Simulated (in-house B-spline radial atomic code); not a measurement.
Inner levels of einsteinium as electrons are removed. A shift is the extra binding of the orbital against the neutral atom ([Rn] 5f11 7s2). Computed with a radial B-spline atomic code at the basis-set limit: non-relativistic Hartree-Fock, average of the configuration, point nuclei.

This level leaves out relativity, spin-orbit splitting included, which matters for heavy ions.

```csv
ion,configuration,shift of 1s (eV),shift of 2p (eV),shift of 4s (eV),radius of 1s (bohr),radius of 2p (bohr),radius of 4s (bohr),Σ<r²> (bohr²),change of density at nucleus (bohr⁻³)
Es40+,[Kr] 4d10 4f13,1423.54,1408.01,1292.67,0.015266,0.053684,0.32447,3.7532,-978.59
Es41+,[Kr] 4d10 4f12,1509.45,1495.33,1362.94,0.015266,0.053686,0.32314,3.6126,-916.11
Es42+,[Kr] 4d10 4f11,1596.78,1584.11,1433.96,0.015266,0.053688,0.3218,3.4764,-851.75
Es43+,[Kr] 4d10 4f10,?,?,?,?,?,?,?,?
Es44+,[Kr] 4d10 4f9,1775.68,1766,1578.25,0.015266,0.053691,0.31911,3.2167,-717.47
Es45+,[Kr] 4d10 4f8,1867.25,1859.11,1651.49,0.015266,0.053693,0.31777,3.0927,-647.52
Es46+,[Kr] 4d10 4f7,1960.23,1953.67,1725.46,0.015266,0.053694,0.31643,2.9724,-575.75
Es47+,[Kr] 4d10 4f6,?,?,?,?,?,?,?,?
Es48+,[Kr] 4d10 4f5,2150.4,2147.07,1875.57,0.015266,0.053698,0.31375,2.7424,-426.58
Es49+,[Kr] 4d10 4f4,2247.59,2245.92,1951.68,0.015266,0.053699,0.31241,2.6324,-349.23
Es50+,[Kr] 4d10 4f3,2346.17,2346.19,2028.51,0.015266,0.053701,0.31108,2.5255,-270.01
Es51+,[Kr] 4d10 4f2,?,?,?,?,?,?,?,?
Es52+,[Kr] 4d10 4f1,2547.51,2551,2184.25,0.015266,0.053704,0.30842,2.3205,-106
```

Q: Fill in the row of Es43+.

A: shift of 1s (eV): 1685.52; shift of 2p (eV): 1674.33; shift of 4s (eV): 1505.74; radius of 1s (bohr): 0.015266; radius of 2p (bohr): 0.053689; radius of 4s (bohr): 0.32046; Σ<r²> (bohr²): 3.3445; change of density at nucleus (bohr⁻³): -785.55.

Q: Fill in the row of Es47+.

A: shift of 1s (eV): 2054.62; shift of 2p (eV): 2049.65; shift of 4s (eV): 1800.16; radius of 1s (bohr): 0.015266; radius of 2p (bohr): 0.053696; radius of 4s (bohr): 0.31509; Σ<r²> (bohr²): 2.8557; change of density at nucleus (bohr⁻³): -502.09.

Q: Fill in the row of Es51+.

A: shift of 1s (eV): 2446.15; shift of 2p (eV): 2447.88; shift of 4s (eV): 2106.03; radius of 1s (bohr): 0.015266; radius of 2p (bohr): 0.053703; radius of 4s (bohr): 0.30975; Σ<r²> (bohr²): 2.4215; change of density at nucleus (bohr⁻³): -188.94.

Cost: 14 timed runs behind this took 0.05 to 0.18 s of wall time each (median 0.09 s), on one thread (processor not recorded).
